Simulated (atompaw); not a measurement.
Logarithmic derivatives: nobelium, PAW (atompaw)

```
Element                 : No
Generator               : atompaw 4.2.0.5
Type                    : PAW
Functional              : PBE
Relativity              : scalar-relativistic
Frozen core             : [Xe] 4f14
Valence charge          : 34
Reference configuration : 5d10 5f14 6s2 6p6 6d1 7s1 7p0
Partial waves           : 6s (bound); 7s (bound); 6p (bound); 7p (bound, empty); 5d (bound); 6d (bound); 5f (bound); 5f channel at 1.05 Ry
Local potential         : troulliermartins scheme with l = 4 at -0.5 Ry, radius 2.60 bohr
Core correction         : smooth core density matched at 2.35 bohr
Augmentation charge     : besselshape compensation charge, radius 2.30 bohr; PAW radius 2.65 bohr; waves and projectors: bloechl
```

The phase is arctan(r·u′/u) with u = r·R(r), unwrapped; energies in Ry, scanned from -13 to 5 Ry. A pole is an energy at which the radial function vanishes at the test radius. The pseudo phase is shifted by a multiple of π to meet the all-electron one at the reference energy, and phase errors are pseudo minus all-electron; the curves can meet again beyond the range given. Levels narrower than the energy grid can be missing from the lists of poles.

| channel | radius (bohr) | reference energy (Ry) | poles, all-electron | poles, pseudo | unbroken range about the reference energy with phases within 0.05 rad | phase error 1 Ry above the reference energy (rad) |
| --- | --- | --- | --- | --- | --- | --- |
| s | 2.67 | -0.33 | -4.69, 2.94 | -4.69, 2.71 | below 3.8 | -0.006 |
| p | 2.67 | -0.08 | -1.64 | -1.64 | the whole range | -0.001 |
| d | 2.67 | -0.05 | 1.37 | 1.51 | below 2.4 | +0.017 |
| f | 2.67 | -0.46 | -0.39, 4.92 | -0.39 | the whole range | +0.000 |

Phases in the p channel:

| E (Ry) | all-electron | pseudo |
| --- | --- | --- |
| -13.00 | 1.463 | 1.463 |
| -12.04 | 1.459 | 1.459 |
| -11.08 | 1.454 | 1.454 |
| -10.12 | 1.448 | 1.448 |
| -9.16 | 1.441 | 1.440 |
| -8.20 | 1.432 | 1.432 |
| -7.24 | 1.422 | 1.422 |
| -6.28 | 1.408 | 1.408 |
| -5.32 | 1.390 | 1.390 |
| -4.36 | 1.363 | 1.362 |
| -3.40 | 1.310 | 1.309 |
| -2.44 | 1.060 | 1.060 |
| -1.48 | -1.638 | -1.638 |
| -0.52 | -1.811 | -1.811 |
| 0.44 | -1.994 | -1.994 |
| 1.40 | -2.662 | -2.672 |
| 2.36 | -4.164 | -4.183 |
| 3.32 | -4.519 | -4.532 |
| 4.28 | -4.637 | -4.653 |

The atompaw run behind this needed 34 s on one thread (processor not recorded).
